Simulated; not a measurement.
The numbers below are computed, except where a source is named.
Bk XXXVIII, 60 electrons, occupied as [Kr] 4d10 4f14. Code: a radial shooting solver on a logarithmic mesh with Libxc functionals. Model: non-relativistic Kohn-Sham, r2SCAN, spin-polarised, spherical densities, point nucleus; meta-GGA in the generalised Kohn-Sham scheme; relativity is left out, which matters for an element this heavy.

Radial electron density D(r) = 4 pi r^2 rho(r):

```
   r/bohr * D(r) (the largest magnitude, 180, reaches the edge; | marks zero)
0.0005172 |*
0.0005831 |*
0.0006575 |*
0.0007413 |*
0.0008358 | *
0.0009499 | *
 0.001071 | *
 0.001208 |  *
 0.001362 |   *
 0.001535 |   *
 0.001731 |    *
 0.001952 |      *
   0.0022 |       *
 0.002481 |         *
  0.00282 |           *
 0.003179 |             *
 0.003585 |               *
 0.004042 |                  *
 0.004557 |                     *
 0.005138 |                        *
 0.005793 |                           *
 0.006531 |                              *
 0.007364 |                                *
  0.00837 |                                   *
 0.009437 |                                    *
  0.01064 |                                     *
    0.012 |                                     *
  0.01353 |                                     *
  0.01525 |                                    *
   0.0172 |                                   *
  0.01939 |                                   *
  0.02186 |                                   *
  0.02484 |                                     *
  0.02801 |                                        *
  0.03158 |                                            *
  0.03561 |                                                *
  0.04015 |                                                    *
  0.04527 |                                                      *
  0.05104 |                                                      *
  0.05755 |                                                    *
  0.06489 |                                                 *
  0.07375 |                                               *
  0.08315 |                                              *
  0.09375 |                                                *
   0.1057 |                                                   *
   0.1192 |                                                     *
   0.1344 |                                                    *
   0.1515 |                                               *
   0.1708 |                                         *
   0.1926 |                                    *
   0.2189 |                                   *
   0.2468 |                                    *
   0.2783 |                                      *
   0.3138 |                                     *
   0.3538 |                               *
   0.3989 |                       *
   0.4497 |              *
   0.5071 |       *
   0.5717 |   *
   0.6498 |*
   0.7326 *
    0.826 *
   0.9314 *
     1.05 *
```

D(r) has 4 maxima, at r = 0.0117, 0.0483, 0.121, 0.283 bohr, and minima at 0.0199, 0.0799, 0.214 bohr, inside which lie 1.91, 11.50, 31.63 electrons.

The calculation behind this took 0.31 s (wall time) on one thread (processor not recorded).
